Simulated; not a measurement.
Spin states of CH3N (C[N]). Each multiplicity (1, 3) was relaxed separately from this start (or a copy with other small noise):

```xyz
5

C     -0.0653    -0.0215     0.0063
N      1.3750    -0.1174     0.0304
H     -0.4967    -0.7502    -0.6958
H     -0.4809    -0.1321     1.0026
H     -0.3321     1.0212    -0.3434
```

Charge 0. Energies are electronic, without zero-point terms. Only these multiplicities were tried. The multiplicity alone is fixed; the spatial state is the one that the search reached.

Results with CAM-B3LYP/def2-TZVP (unrestricted):

| state | ΔE (kcal/mol) | <S²> | point group | bonding | Hessian |
|---|---|---|---|---|---|
| broken-symmetry M_S = 0 state | 12.1 | 1.00 | C3v | same bonds | minimum |
| triplet | 0.0 | 2.01 | C3v | same bonds | minimum |

- broken-symmetry M_S = 0 state: Bond lengths (Å): C1–N2 1.397, C1–H3 1.100, C1–H4 1.099, C1–H5 1.101; angles (°): N2–C1–H3 110.9, N2–C1–H4 111.0, N2–C1–H5 110.7, H3–C1–H4 108.0, H3–C1–H5 108.0, H4–C1–H5 108.0.
- triplet: Distances (Å): C1–N2 1.403, C1–H3 1.099, C1–H4 1.099, C1–H5 1.099; angles (°): N2–C1–H3 110.7, N2–C1–H4 110.7, N2–C1–H5 110.7, H3–C1–H4 108.2, H3–C1–H5 108.2, H4–C1–H5 108.2.

broken-symmetry M_S = 0 state: With <S²> = 1.00, this M_S = 0 solution mixes singlet and triplet and is not a pure singlet.
